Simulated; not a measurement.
Results of a calculation; reference values are marked as such.
All-electron atom: Ag4+ in [Kr] 4d7 (the NIST ground configuration).

Code: a radial shooting solver on a logarithmic mesh with Libxc functionals. Model: scalar-relativistic Kohn-Sham, r2SCAN, spin-polarised, spherical densities, finite nucleus; open shells are filled with parallel spins first (spin-orbit coupling, left out, can overturn this in heavy ions); meta-GGA in the generalised Kohn-Sham scheme; Fermi nuclear charge, rms radius 4.5454 fm.

Energy parts (eV):
| part | energy |
|---|---|
| total | -144558.236 |
| kinetic | 150190.024 |
| electron-nucleus | -346971.622 |
| Hartree | 56245.275 |
| exchange-correlation | -4021.914 |

Orbitals (lengths in bohr, moments of r in powers of bohr; <r^-3> diverges for s and p1/2):
orbital  occ.  eigenvalue (eV)  <r^-3>
1s down     1        -25437.72       -
1s up       1        -25437.70       -
2s up       1        -3809.867       -
2s down     1        -3808.889       -
2p up       3        -3420.426    3778
2p down     3        -3419.704    3779
3s up       1        -751.6775       -
3s down     1        -751.4474       -
3p up       3        -622.8193   678.5
3p down     3        -622.4805   677.6
3d up       5        -420.2802   92.26
3d down     5        -419.5464   92.16
4s up       1        -155.5344       -
4s down     1        -152.1228       -
4p up       3        -117.5003   114.2
4p down     3        -113.9665   115.2
4d up       5         -61.6666   10.91
4d down     2         -58.1729   10.86
5s up       0         -42.5360       -
5s down     0         -40.8892       -
5p up       0         -33.2338   18.38
5p down     0         -32.1447   16.66

The highest occupied level is 4d down at -58.173 eV. Summed over all electrons, <r^2> = 22.83 bohr^2, which gives a Langevin (diamagnetic) susceptibility term of -18.1 x 10^-6 cm^3/mol. The electron density at the nucleus is 1.493e+05 e/bohr^3 (large components only).

Cost: the run behind this took 0.18 s on one thread (processor not recorded).
